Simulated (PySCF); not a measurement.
bifluoride (F₂H), SMILES F.[F-] (of its parts, which are bonded in the computed structure), charge -1, multiplicity 1. Atoms are numbered in the order given.

```xyz
3

F      0.0000     0.0000    -1.1432
H      0.0000     0.0000     0.0000
F      0.0000     0.0000     1.1432
```
Charge -1, spin multiplicity 1.

Geometry: PBE0-D3(BJ)/def2-TZVPD.

The numbers are results of PBE0-D3(BJ)/def2-TZVPD run with PySCF, not measurements.

Frequencies are harmonic and unscaled.

Modes within 1.5 cm⁻¹ of each other (mostly degenerate sets) share a row, with their intensities summed.

| mode | ν (cm⁻¹) | IR (km/mol) | moving atoms (share of kinetic energy) |
|---|---|---|---|
| 1 | 633 | 0.0 | F 100 % |
| 2–3 | 1313 | 149.1 | H 97 % |
| 4 | 1427 | 3396.4 | H 97 % |
